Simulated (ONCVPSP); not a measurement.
## Fr, ONCV: configuration errors across variants

| Item | Value |
| --- | --- |
| Element | Fr |
| Generator | ONCVPSP 4.0.1 |
| Type | optimised norm-conserving Vanderbilt (ONCV) |
| Functional | PBE |
| Relativity | scalar-relativistic |
| Frozen core | [Xe] 4f14 5d10 6s2 |
| Valence charge | 7 |
| Reference configuration | 6p6 7s0.75 7p0.25 |
| Partial waves | 7s: rc 4.00 bohr, ncon 4, nbas 8, qcut 1.5 1/bohr, 2 projectors, debl 3.4 Ha; 6p+7p: rc 3.80 bohr, ncon 4, nbas 7, qcut 4.1 1/bohr, 2 projectors; d scattering state at 0.05 Ha: rc 4.00 bohr, ncon 4, nbas 9, qcut 2 1/bohr, 3 projectors, debl 1.7 Ha; f scattering state at 0.2 Ha: rc 3.80 bohr, ncon 5, nbas 10, qcut 3 1/bohr, local |
| Local potential | the f channel |
| Core correction | Teter function, fcfact 2.5, rcfact 1.8 |

All-electron excitation energies from the reference (eV): (1) 6p6 7s1 7p0 -0.393; (2) 6p6 7s0 7p0 3.642; (3) 6p6 7s0.5 7p0 1.141; (4) 6p6 7s0 7p1 1.214.

2 further variants failed, have other tests or another functional or relativity, and are left out.

A true bound ghost makes a file unfit for plane-wave use even where its test errors are small: the radial tests pick states by their node count and pass the ghost by.

Errors AE − PS in meV (a dash: test not solved or not reliable):

| change | (1) | (2) | (3) | (4) | bound ghosts | GHOST(+) flags above zero |
| --- | --- | --- | --- | --- | --- | --- |
| base | -1.3 | -22 | -2.2 | -12 | s, p | s, d |
| d: ncon 3, nbas 8 | -1.3 | -22 | -2.2 | -12 | s, p | s, d |
| core correction Teter function, fcfact 2.5, rcfact 1.62 | -0.6 | -6.4 | -0.4 | -5.6 | s, p | s, d |
| f: nbas 8 | -1.4 | -22 | -2.5 | -13 | s, p | s, d |

Task: Give the same row for: core correction Teter function, fcfact 3, rcfact 1.65.

Result: -0.8, -10, -0.7, -7.8; bound ghosts: s, p; GHOST(+) flags above zero: s, d.

Timing: 5 timed runs behind this took 10 s of wall time each, on one thread (processor not recorded).
